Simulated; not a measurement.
Reactions of AsH5Si (`[SiH3][AsH2]`).

Isolated molecules relaxed with PBE0-D4/def2-TZVP; ΔE leaves out vibrations. CBS: MP2 limit from def2 TZ/QZ plus the TZ coupled-cluster correction, frozen cores. This one scheme is used for every species. Open shells (•) are unrestricted, without spin–orbit coupling. For As, Ge, Se outer-core shells are correlated without core-valence functions, which leaves a few kJ/mol of doubt a bond. Scalar relativity is left out up to krypton. Each species was taken in one conformer, which may not be the lowest.

**Question.** Order these by ΔE at CCSD(T)/CBS, lowest first. (An estimate is asked.)
A. `[SiH3][AsH2]` + `C[SeH]` → `C[Se][AsH2]` + SiH₄
B. `[SiH3][AsH2]` + CH₃SH → `CS[SiH3]` + arsine
C. `[SiH3][AsH2]` + silanol → `[SiH3]O[AsH2]` + SiH₄
D. `[SiH3][AsH2]` + `BS[SiH3]` → `[SiH3]BS[SiH3]` + arsine
E. `[SiH3][AsH2]` → `[AsH2]`• + `[SiH3]`•
F. `[SiH3][AsH2]` + `NB(O)Cl` → `NB(Cl)O[SiH3]` + arsine
G. `[SiH3][AsH2]` + `CNCS` → `CNCS[SiH3]` + arsine
H. `[SiH3][AsH2]` + `S[S][GeH3]` → `[GeH3][S]S[AsH2]` + SiH₄

**Answer.** F (-51.2 kJ/mol), G (-36.4 kJ/mol), B (-25.2 kJ/mol), A (-5.6 kJ/mol), H (+5.6 kJ/mol), D (+41.1 kJ/mol), C (+58.7 kJ/mol), E (+293.9 kJ/mol).

Largest T1 diagnostic: 0.015, for `[SiH3]BS[SiH3]`.

Wall-clock times of runs on species here (3 to 14 atoms): PBE0-D4/def2-TZVP relaxation (19 runs), 1.4 s to 2.2 min each; PBE0-D4/def2-TZVP vibrational analysis (18 runs), 4.7 s to 3.4 min each. They ran on 2 to 4 threads of various AMD EPYC, Arm Neoverse and Intel Xeon processors (where recorded). Some hosts were shared with other jobs. The program was a development build.
